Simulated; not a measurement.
Relaxation of [SiHF]+ (intended: bonds Si1–H2, Si1–F3; positions of Si1 and F3 exchanged). Method: frozen-core CCSD(T)/def2-TZVP, unrestricted as run.

Input:
```yaml
crystal:
  periodic: [false, false, false]
  atoms:
    - { symbol: Si, position_ang: [0.7198, 0.9083, -0.4009] }
    - { symbol: H, position_ang: [-0.6904, -0.8713, -0.3135] }
    - { symbol: F, position_ang: [-0.0294, -0.037, 0.7144] }
basis:
  gaussian: { orbitals: def2-TZVP }
correlation:
  method: ccsd_t
scf:
  omitted_lower_state_checks: [cluster_reference, increment]
total_charge: 1
magnetization:
  spin_polarized: true
  initial_magnetization: 1
relax:
  f_tol: 0.004
  max_steps: 150
  escape_saddle: false
```

Output:

```
[...]
perturbative tasks: 14688 of 16320
perturbative tasks: 15504 of 16320
perturbative correction -0.27200330 eV, -0.0099959368 hartree
the calculation of the forces begins
relax step   8: F+E_penalty+E_count = -10586.37454287 eV  Δ(F+E_penalty+E_count) = -3.050e-3 eV  max|allowed force component| = 1.507e-2 eV/Å  Δτ_max = 0.0138 Å  (31 SCF iters, accepted)
these checks for a lower state are left out or cut short: starts, cluster_reference, orbital_swaps, neighbouring_geometries, increment
integrals: 0.07 GiB planned
513 factors; integrals over basis functions are off by at most 1.2e-3 eV
mean field: 0.13 GiB planned
mean field -10577.12707077 eV, -388.7022504165 hartree, gradient 1.7e-6 eV, S^2 0.764833; 0 other end points of the search recorded, 0 dependent functions left out
6 core orbitals not correlated
reference -10577.12707077 eV, -388.7022504165 hartree; 6, 5 occupied and 62, 63 virtual orbitals, 513 factors
densities: 0.37 GiB planned
second order -8.65074773 eV of doubles, -0.00000000 eV of singles
coupled cluster: 0.27 GiB planned
cycle   1  -8.65383648 eV  change   -3.1e-3 eV  update   7.9e-2  0.24 s
cycle   2  -8.89064992 eV  change   -2.4e-1 eV  update   2.9e-2  0.20 s
cycle   3  -8.98068986 eV  change   -9.0e-2 eV  update   1.8e-2  0.21 s
cycle   4  -8.97367551 eV  change    7.0e-3 eV  update   5.7e-3  0.20 s
cycle   5  -8.97319316 eV  change    4.8e-4 eV  update   2.9e-3  0.19 s
cycle   6  -8.97539556 eV  change   -2.2e-3 eV  update   1.2e-3  0.21 s
cycle   7  -8.97532869 eV  change    6.7e-5 eV  update   5.5e-4  0.21 s
cycle   8  -8.97526888 eV  change    6.0e-5 eV  update   1.7e-4  0.20 s
cycle   9  -8.97532058 eV  change   -5.2e-5 eV  update   6.1e-5  0.18 s
cycle  10  -8.97529865 eV  change    2.2e-5 eV  update   2.0e-5  0.19 s
cycle  11  -8.97531203 eV  change   -1.3e-5 eV  update   8.2e-6  0.20 s
cycle  12  -8.97531315 eV  change   -1.1e-6 eV  update   2.6e-6  0.20 s
cycle  13  -8.97531350 eV  change   -3.4e-7 eV  update   1.2e-6  0.21 s
perturbative tasks: 0 of 16320
perturbative tasks: 816 of 16320
perturbative tasks: 1632 of 16320
perturbative tasks: 2448 of 16320
perturbative tasks: 3264 of 16320
perturbative tasks: 4080 of 16320
perturbative tasks: 4896 of 16320
perturbative tasks: 5712 of 16320
perturbative tasks: 6528 of 16320
perturbative tasks: 7344 of 16320
perturbative tasks: 8160 of 16320
perturbative tasks: 8976 of 16320
perturbative tasks: 9792 of 16320
perturbative tasks: 10608 of 16320
perturbative tasks: 11424 of 16320
perturbative tasks: 12240 of 16320
perturbative tasks: 13056 of 16320
perturbative tasks: 13872 of 16320
perturbative tasks: 14688 of 16320
perturbative tasks: 15504 of 16320
perturbative correction -0.27216332 eV, -0.0100018175 hartree
the calculation of the forces begins
mean field evaluation 128: about -10577.1271 eV, gradient 1.7e-6 eV
relax step   9: F+E_penalty+E_count = -10586.37454758 eV  Δ(F+E_penalty+E_count) = -4.709e-6 eV  max|allowed force component| = 1.692e-2 eV/Å  Δτ_max = 0.0018 Å  (27 SCF iters, accepted)
these checks for a lower state are left out or cut short: starts, cluster_reference, orbital_swaps, neighbouring_geometries, increment
integrals: 0.07 GiB planned
513 factors; integrals over basis functions are off by at most 1.2e-3 eV
mean field: 0.13 GiB planned
mean field -10577.12731111 eV, -388.7022592488 hartree, gradient 1.9e-6 eV, S^2 0.764878; 0 other end points of the search recorded, 0 dependent functions left out
6 core orbitals not correlated
reference -10577.12731111 eV, -388.7022592488 hartree; 6, 5 occupied and 62, 63 virtual orbitals, 513 factors
densities: 0.37 GiB planned
second order -8.65035244 eV of doubles, -0.00000000 eV of singles
coupled cluster: 0.27 GiB planned
cycle   1  -8.65367204 eV  change   -3.3e-3 eV  update   7.9e-2  0.23 s
cycle   2  -8.89046411 eV  change   -2.4e-1 eV  update   2.9e-2  0.19 s
cycle   3  -8.98050940 eV  change   -9.0e-2 eV  update   1.8e-2  0.18 s
cycle   4  -8.97349141 eV  change    7.0e-3 eV  update   5.7e-3  0.19 s
cycle   5  -8.97301520 eV  change    4.8e-4 eV  update   2.9e-3  0.19 s
cycle   6  -8.97521922 eV  change   -2.2e-3 eV  update   1.2e-3  0.18 s
cycle   7  -8.97515138 eV  change    6.8e-5 eV  update   5.5e-4  0.19 s
cycle   8  -8.97509157 eV  change    6.0e-5 eV  update   1.7e-4  0.17 s
cycle   9  -8.97514333 eV  change   -5.2e-5 eV  update   6.1e-5  0.17 s
cycle  10  -8.97512137 eV  change    2.2e-5 eV  update   2.0e-5  0.17 s
cycle  11  -8.97513460 eV  change   -1.3e-5 eV  update   8.2e-6  0.18 s
cycle  12  -8.97513584 eV  change   -1.2e-6 eV  update   2.6e-6  0.18 s
cycle  13  -8.97513618 eV  change   -3.4e-7 eV  update   1.2e-6  0.18 s
perturbative tasks: 0 of 16320
perturbative tasks: 816 of 16320
perturbative tasks: 1632 of 16320
perturbative tasks: 2448 of 16320
perturbative tasks: 3264 of 16320
perturbative tasks: 4080 of 16320
perturbative tasks: 4896 of 16320
perturbative tasks: 5712 of 16320
perturbative tasks: 6528 of 16320
perturbative tasks: 7344 of 16320
perturbative tasks: 8160 of 16320
perturbative tasks: 8976 of 16320
perturbative tasks: 9792 of 16320
perturbative tasks: 10608 of 16320
perturbative tasks: 11424 of 16320
perturbative tasks: 12240 of 16320
perturbative tasks: 13056 of 16320
perturbative tasks: 13872 of 16320
perturbative tasks: 14688 of 16320
perturbative tasks: 15504 of 16320
perturbative correction -0.27210806 eV, -0.0099997866 hartree
the calculation of the forces begins
relax step  10: F+E_penalty+E_count = -10586.37455534 eV  Δ(F+E_penalty+E_count) = -7.755e-6 eV  max|allowed force component| = 1.131e-4 eV/Å  Δτ_max = 0.0007 Å  (28 SCF iters, accepted)
these checks for a lower state are left out or cut short: cluster_reference, increment
integrals: 0.07 GiB planned
513 factors; integrals over basis functions are off by at most 1.2e-3 eV
mean field: 0.13 GiB planned
mean field evaluation 160: about -10576.2736 eV, gradient 8.9e0 eV
mean field -10577.12731111 eV, -388.7022592488 hartree, gradient 1.9e-6 eV, S^2 0.764878; 3 other end points of the search recorded, 0 dependent functions left out
6 core orbitals not correlated
reference -10577.12731111 eV, -388.7022592488 hartree; 6, 5 occupied and 62, 63 virtual orbitals, 513 factors
densities: 0.37 GiB planned
second order -8.65035244 eV of doubles, -0.00000000 eV of singles
coupled cluster: 0.27 GiB planned
cycle   1  -8.65367204 eV  change   -3.3e-3 eV  update   7.9e-2  0.22 s
cycle   2  -8.89046411 eV  change   -2.4e-1 eV  update   2.9e-2  0.19 s
cycle   3  -8.98050940 eV  change   -9.0e-2 eV  update   1.8e-2  0.20 s
cycle   4  -8.97349141 eV  change    7.0e-3 eV  update   5.7e-3  0.21 s
cycle   5  -8.97301520 eV  change    4.8e-4 eV  update   2.9e-3  0.23 s
cycle   6  -8.97521922 eV  change   -2.2e-3 eV  update   1.2e-3  0.21 s
cycle   7  -8.97515138 eV  change    6.8e-5 eV  update   5.5e-4  0.21 s
cycle   8  -8.97509157 eV  change    6.0e-5 eV  update   1.7e-4  0.20 s
cycle   9  -8.97514334 eV  change   -5.2e-5 eV  update   6.1e-5  0.20 s
cycle  10  -8.97512138 eV  change    2.2e-5 eV  update   2.0e-5  0.22 s
cycle  11  -8.97513459 eV  change   -1.3e-5 eV  update   8.2e-6  0.21 s
cycle  12  -8.97513585 eV  change   -1.3e-6 eV  update   2.6e-6  0.20 s
cycle  13  -8.97513617 eV  change   -3.3e-7 eV  update   1.2e-6  0.19 s
perturbative tasks: 0 of 16320
perturbative tasks: 816 of 16320
perturbative tasks: 1632 of 16320
perturbative tasks: 2448 of 16320
perturbative tasks: 3264 of 16320
perturbative tasks: 4080 of 16320
perturbative tasks: 4896 of 16320
perturbative tasks: 5712 of 16320
perturbative tasks: 6528 of 16320
perturbative tasks: 7344 of 16320
perturbative tasks: 8160 of 16320
perturbative tasks: 8976 of 16320
perturbative tasks: 9792 of 16320
perturbative tasks: 10608 of 16320
perturbative tasks: 11424 of 16320
perturbative tasks: 12240 of 16320
perturbative tasks: 13056 of 16320
perturbative tasks: 13872 of 16320
perturbative tasks: 14688 of 16320
perturbative tasks: 15504 of 16320
perturbative correction -0.27210806 eV, -0.0099997866 hartree
the calculation of the forces begins
Total energy: -10586.37455534 eV, -389.0420892062 hartree
Atom 0 at     0.287477     0.362742    -0.294291 Å, force     0.000090     0.000113    -0.000026 eV/Å
Atom 1 at    -0.556810    -0.702806    -0.952612 Å, force    -0.000046    -0.000058     0.000041 eV/Å
Atom 2 at     0.269332     0.340063     1.246903 Å, force    -0.000044    -0.000055    -0.000015 eV/Å
Dipole moment:    -0.026966    -0.034138    -0.763510 e Å
Checks for a lower state left out: cluster_reference, increment
```

Vibrations at the relaxed geometry, end of the output:

```
perturbative tasks: 4080 of 16320
perturbative tasks: 4896 of 16320
perturbative tasks: 5712 of 16320
perturbative tasks: 6528 of 16320
perturbative tasks: 7344 of 16320
perturbative tasks: 8160 of 16320
perturbative tasks: 8976 of 16320
perturbative tasks: 9792 of 16320
perturbative tasks: 10608 of 16320
perturbative tasks: 11424 of 16320
perturbative tasks: 12240 of 16320
perturbative tasks: 13056 of 16320
perturbative tasks: 13872 of 16320
perturbative tasks: 14688 of 16320
perturbative tasks: 15504 of 16320
perturbative correction -0.27252006 eV, -0.0100149273 hartree
the calculation of the forces begins
Total energy: -10586.37454938 eV, -389.0420889875 hartree
Atom 0 at     0.287477     0.362742    -0.294291 Å, force     0.000082     0.000103    -0.000012 eV/Å
Atom 1 at    -0.556810    -0.702806    -0.952612 Å, force    -0.000039    -0.000050     0.000047 eV/Å
Atom 2 at     0.269332     0.340063     1.246903 Å, force    -0.000042    -0.000053    -0.000036 eV/Å
Dipole moment:    -0.026966    -0.034138    -0.763510 e Å
Vibrations: 675.15 1040.64 1993.00 cm⁻¹, zero-point energy 0.229915 eV
Checks for a lower state left out: cluster_reference, increment
```

Outcome: the intended bonds are there; minimum. <S²> of the reference = 0.76. Bonds are judged by distance (1.2 times the sum of covalent radii, 1.32 for bridging hydrogen, 1.5 where pieces are held stiffly; atoms across a flat four-ring of two O, N, S or halogen bridges, and doubly bridged s-block atoms, are not joined).
